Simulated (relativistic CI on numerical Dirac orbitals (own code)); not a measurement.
**Inner-shell lines of Ds92+**

Computed by Dirac-Coulomb-Breit CI, separate exchange-only KLI orbitals for each configuration, QED by a radiative potential, valence Slater integrals scaled by 0.9 (own radial code, finite nucleus).

CI space (outside the closed core 1s2 2s2 3s2 3p6): 2p6, 2p5 3d, 2p5 4s, 2p5 4d. Levels of other configurations are missing.

The table holds the strongest lines. The upper levels have an inner-shell vacancy. Auger decay, open to those above the ionisation limit, is not computed, and radiative decays to configurations outside the model are missing too. Absolute energies can be off by a few tenths of a per cent, and at this charge the scaling can make term splittings too narrow, so close lines can change order. LS names give the leading component, which can be well under half, for lower levels too. Brackets number the levels in order of energy.

```
 E (eV)              Upper         Lower   A (s⁻¹)  gA (s⁻¹)
20577.5   2p5 3d 3P°_1 [4]  2p6 1S_0 [1]  1.09e+15  3.26e+15
21123.9   2p5 3d 1P°_1 [9]  2p6 1S_0 [1]  1.32e+16  3.97e+16
25761.8  2p5 4s 1P°_1 [11]  2p6 1S_0 [1]  3.77e+14  1.13e+15
27140.3  2p5 4d 3P°_1 [14]  2p6 1S_0 [1]  3.45e+14  1.04e+15
27357.3  2p5 4d 1P°_1 [19]  2p6 1S_0 [1]  4.41e+15  1.32e+16
30394.2  2p5 3d 3D°_1 [21]  2p6 1S_0 [1]  9.40e+15  2.82e+16
35560.4  2p5 4s 3P°_1 [24]  2p6 1S_0 [1]  1.03e+14  3.09e+14
36952.0  2p5 4d 3D°_1 [27]  2p6 1S_0 [1]  3.62e+15  1.08e+16
```

Time and hardware: the calculation behind this took 0.12 s of wall time on one thread (processor not recorded).
